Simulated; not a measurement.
Consider the cleavage of the Si–B bond: `CB(C)[SiH2]N` + `N[Si](O)(Cl)Cl` → `N[SiH2]O[Si](N)(Cl)Cl` + `CBC`.

Program: an electronic-structure code. Geometries: PBE0-D4/def2-TZVP. ΔE: electronic, gas phase. CCSD(T)/CBS is the MP2 limit (def2-TZVPP, def2-QZVPP) plus CCSD(T) − MP2 in def2-TZVPP, frozen cores. This one scheme is used for every species. Functionals use def2-TZVPP. One conformer a species, not always the lowest.

CCSD(T)/CBS gives -38.7 kcal/mol.

(1) Another level gave -44.5 kcal/mol. Which?
A. MP2/def2-TZVPP
B. PBE-D4/def2-TZVPP
C. HF/def2-TZVPP
D. PBE0/def2-TZVPP

Largest T1 diagnostic among the species: 0.011.

Results:

(1) C. HF/def2-TZVPP -44.5, MP2/def2-TZVPP -40.2, PBE-D4 -33.2, PBE0 -34.8 kcal/mol.

From PBE to PBE0 (25 % exact exchange), in def2-TZVPP and without D4, ΔE moves by −2.3 kcal/mol. In def2-TZVPP, CCSD(T) changes the Hartree–Fock value by +6.0 kcal/mol (the triples alone add +0.7 kcal/mol) and MP2 changes it by +4.3 kcal/mol. The D4 term adds −1.1 kcal/mol with B3LYP and −0.7 kcal/mol with PBE0; it sums over pairs of atoms, weighted by their polarisabilities, and B3LYP, whose exchange is more repulsive, gets the larger term.

B3LYP here is the variant with VWN-RPA as its local correlation; programs differ in this.

CCSD(T)/CBS has its own doubt, a few kJ/mol and more with outer-core shells, so smaller differences from it don't rank the levels.

Wall-clock times of runs on species here (8 to 15 atoms): PBE-D4/def2-TZVPP single point (4 runs), 2.5 to 3 s each on 2 to 4 threads, plus one NVIDIA H100 GPU for one of the runs; PBE0-D4/def2-TZVP vibrational analysis (2 runs), 88 s to 3.1 min each on 2 to 4 threads. The processor was AMD EPYC 7R13 (where recorded). Some hosts and some GPUs were shared, so the times are rough. The program was a development build.
